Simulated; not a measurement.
Input:

Input:
```yaml
crystal:
  periodic: [false, false, false]
  atoms:
    - {symbol: Li, position_ang: [-1.20992950, -0.69939566, -1.04594388]}
    - {symbol: C, position_ang: [0.37372186, 0.21602865, 0.32307013]}
    - {symbol: H, position_ang: [0.76040696, -0.71883287, 0.71460086]}
    - {symbol: H, position_ang: [-0.30744477, 0.79479214, 0.93775102]}
    - {symbol: H, position_ang: [0.93449518, 0.72605576, -0.45294105]}
basis:
  gaussian:
    orbitals: def2-SVP
hamiltonian:
  xc: {name: PBE0}
total_charge: 1
magnetization: {spin_polarized: true, initial_magnetization: 1}
```

Task: Predict the final energy.

Result: -47.03517 Eh (PBE0/def2-SVP). The basis has 38 functions.
